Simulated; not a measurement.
Cn, configuration [Rn] 5f14 6d10 7s2 (a chosen configuration; the ground configuration is not known).

Method: scalar-relativistic Kohn-Sham, Wu-Cohen GGA, spin-polarised, spherical densities, finite nucleus; Fermi nuclear charge, rms radius 6.07 fm (estimated from 0.836 A^(1/3) + 0.57 fm); computed with a radial shooting solver on a logarithmic mesh with Libxc functionals.

Energy parts (Ry):
total: -93812.5457
kinetic: 124122.5930
electron-nucleus: -250015.8635
Hartree: 33440.5036
exchange-correlation: -1359.7788

Orbitals (lengths in bohr, moments of r in powers of bohr; <r^-3> diverges for s and p1/2; r(90%) holds 90 % of the orbital's charge):
[
 {"orbital": "1s", "occ.": "2", "eigenvalue (Ry)": "-14121.41", "<1/r>": "187.0", "<r^4>": "6.225e-08", "r(90%)": "0.0187", "<r^-3>": "-"},
 {"orbital": "2s", "occ.": "2", "eigenvalue (Ry)": "-2874.181", "<1/r>": "44.16", "<r^4>": "7.575e-06", "r(90%)": "0.0653", "<r^-3>": "-"},
 {"orbital": "2p", "occ.": "6", "eigenvalue (Ry)": "-2160.039", "<1/r>": "31.38", "<r^4>": "9.212e-06", "r(90%)": "0.0684", "<r^-3>": "116100"},
 {"orbital": "3s", "occ.": "2", "eigenvalue (Ry)": "-769.7658", "<1/r>": "15.73", "<r^4>": "0.0002700", "r(90%)": "0.159", "<r^-3>": "-"},
 {"orbital": "3p", "occ.": "6", "eigenvalue (Ry)": "-579.2521", "<1/r>": "12.28", "<r^4>": "0.0004015", "r(90%)": "0.176", "<r^-3>": "30560"},
 {"orbital": "3d", "occ.": "10", "eigenvalue (Ry)": "-463.3914", "<1/r>": "11.04", "<r^4>": "0.0003245", "r(90%)": "0.167", "<r^-3>": "2681"},
 {"orbital": "4s", "occ.": "2", "eigenvalue (Ry)": "-219.3481", "<1/r>": "6.875", "<r^4>": "0.005040", "r(90%)": "0.328", "<r^-3>": "-"},
 {"orbital": "4p", "occ.": "6", "eigenvalue (Ry)": "-157.7085", "<1/r>": "5.581", "<r^4>": "0.008210", "r(90%)": "0.371", "<r^-3>": "8871"},
 {"orbital": "4d", "occ.": "10", "eigenvalue (Ry)": "-113.6371", "<1/r>": "4.990", "<r^4>": "0.01000", "r(90%)": "0.392", "<r^-3>": "733.9"},
 {"orbital": "4f", "occ.": "14", "eigenvalue (Ry)": "-72.71335", "<1/r>": "4.629", "<r^4>": "0.009098", "r(90%)": "0.384", "<r^-3>": "172.2"},
 {"orbital": "5s", "occ.": "2", "eigenvalue (Ry)": "-56.51284", "<1/r>": "3.256", "<r^4>": "0.07294", "r(90%)": "0.637", "<r^-3>": "-"},
 {"orbital": "5p", "occ.": "6", "eigenvalue (Ry)": "-36.00406", "<1/r>": "2.659", "<r^4>": "0.1338", "r(90%)": "0.742", "<r^-3>": "2533"},
 {"orbital": "5d", "occ.": "10", "eigenvalue (Ry)": "-19.97677", "<1/r>": "2.269", "<r^4>": "0.2303", "r(90%)": "0.852", "<r^-3>": "184.9"},
 {"orbital": "6s", "occ.": "2", "eigenvalue (Ry)": "-9.97366", "<1/r>": "1.477", "<r^4>": "1.285", "r(90%)": "1.30", "<r^-3>": "-"},
 {"orbital": "5f", "occ.": "14", "eigenvalue (Ry)": "-5.33145", "<1/r>": "1.829", "<r^4>": "0.5746", "r(90%)": "1.07", "<r^-3>": "31.40"},
 {"orbital": "6p", "occ.": "6", "eigenvalue (Ry)": "-4.49727", "<1/r>": "1.129", "<r^4>": "3.391", "r(90%)": "1.66", "<r^-3>": "500.8"},
 {"orbital": "7s", "occ.": "2", "eigenvalue (Ry)": "-0.68527", "<1/r>": "0.5195", "<r^4>": "74.59", "r(90%)": "3.61", "<r^-3>": "-"},
 {"orbital": "6d", "occ.": "10", "eigenvalue (Ry)": "-0.59674", "<1/r>": "0.7444", "<r^4>": "24.18", "r(90%)": "2.69", "<r^-3>": "19.40"}
]

The highest occupied level is 6d at -8.119 eV. Summed over all electrons, <r^2> = 77.95 bohr^2, which gives a Langevin (diamagnetic) susceptibility term of -61.7 x 10^-6 cm^3/mol.

The run behind this took 0.4 s of wall time on one thread (processor not recorded).
